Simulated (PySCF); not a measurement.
Here is a job for PySCF.
```python
from pyscf import gto, scf, mp

mol = gto.Mole()
mol.atom = '''
    O    -1.55944818   -0.23917576    0.38088567
    C    -0.38452733   -0.02032705    0.12187927
    S     1.05737168    0.10896489   -0.29674929
    H    -2.13519739    0.29193014    0.96962766
'''
mol.basis = '3-21g'
mol.charge = 1
mol.spin = 4
mol.verbose = 4
mol.build()

mf = scf.UHF(mol)
mf.kernel()

pt = mp.MP2(mf)
pt.kernel()
print('E(MP2) = %.10f' % pt.e_tot)
```

Question: Estimate the SCF-reference <S^2> that MP2/3-21G (PySCF) returns for this input.

Answer: 6.037

Question: What number of basis functions does MP2/3-21G give?

Answer: 33

The <S^2> belongs to the quintet that the input sets (mol.spin = 4), an excited state of this cation, whose ground state is a closed-shell singlet. The SCF solution isn't shown to be the lowest quintet. The number of basis functions doesn't depend on the state.
